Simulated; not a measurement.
Values are calculated unless marked as measured or tabulated.
All-electron atom: Cm II in [Rn] 5f7 6d(3/2: 0, 5/2: 0) 7s2 (the NIST ground configuration). Level of theory: Dirac Kohn-Sham, PBEsol, spin-unpolarised, spherical densities, finite nucleus; open shells fill j = l - 1/2 first; Fermi nuclear charge, rms radius 5.8153 fm (a radial shooting solver on a logarithmic mesh with Libxc functionals).

Spin-orbit splittings of the eigenvalues, e(l+1/2) - e(l-1/2), with zeta = 2 splitting/(2l+1) and mean radii in bohr:

| shell | occ. | splitting (eV) | zeta (eV) | <r> j=l-1/2 | <r> j=l+1/2 |
|---|---|---|---|---|---|
| 2p | 6 | 4737 | 3158 | 0.04255 | 0.05334 |
| 3p | 6 | 1103 | 735.6 | 0.1292 | 0.1486 |
| 3d | 10 | 218.4 | 87.37 | 0.1278 | 0.1334 |
| 4p | 6 | 294.0 | 196.0 | 0.2962 | 0.3338 |
| 4d | 10 | 53.28 | 21.31 | 0.3287 | 0.3398 |
| 4f | 14 | 14.39 | 4.110 | 0.3250 | 0.3304 |
| 5p | 6 | 73.33 | 48.88 | 0.6352 | 0.7151 |
| 5d | 10 | 10.94 | 4.377 | 0.7901 | 0.8179 |
| 5f | 7 | 1.393 | 0.3980 | 1.210 | 1.248 |
| 6p | 6 | 11.96 | 7.972 | 1.499 | 1.746 |
| 6d | 0 | 0.7464 | 0.2986 | 2.661 | 2.810 |

Cost: the run behind this took 0.18 s of wall time on one thread (processor not recorded).
